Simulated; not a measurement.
Reactions of C2H5BClF (`BC(F)CCl`).

Gas-phase electronic energies from the program, PBE0-D4/def2-TZVP geometries. CCSD(T)/CBS is the MP2 limit (def2-TZVPP, def2-QZVPP) plus CCSD(T) − MP2 in def2-TZVPP, frozen cores. This one scheme is used for every species. Functionals use def2-TZVPP. def2 core potentials past Kr. For Sn outer-core shells are correlated without core-valence functions, which leaves a few kJ/mol of doubt a bond. Each species was taken in one conformer, which may not be the lowest.

| reaction | CCSD(T)/CBS(def2) (kcal/mol) |
| --- | --- |
| `BC(F)CCl` → `BCC(F)Cl` | -6.8 |
| `BC(F)CCl` + `F[CH2][SnH2][SiH3]` → `[BH2][SnH2][CH2]F` + `FC([SiH3])CCl` | 13.5 |
| `BC(F)CCl` + H₂ → `BC(C)F` + HCl | -20.9 |
| `BC(F)CCl` + `CC(C)=CCl` → `B/C(C)=C/Cl` + `CC(F)CCl` | -11.7 |
| `BC(F)CCl` + `N[SiH2]CO` → `BN[SiH2]CO` + `FCCCl` | ? |

Problem. Fill in the missing values. (An estimate is asked.)

Solution. The calculation gave: `BC(F)CCl` + `N[SiH2]CO` → `BN[SiH2]CO` + `FCCCl`: -34.5 kcal/mol.

Largest T1 diagnostic: 0.013, for `[BH2][SnH2][CH2]F`.

Wall-clock times of runs on species here: CCSD(T)/def2-TZVPP single point (14 runs), 0.1 s to 7.9 min each. They ran on 2 to 4 threads of various AMD EPYC, Arm Neoverse and Intel Xeon processors (where recorded), plus one NVIDIA H100 GPU for one of the runs. Some shared hosts and GPUs; development build.
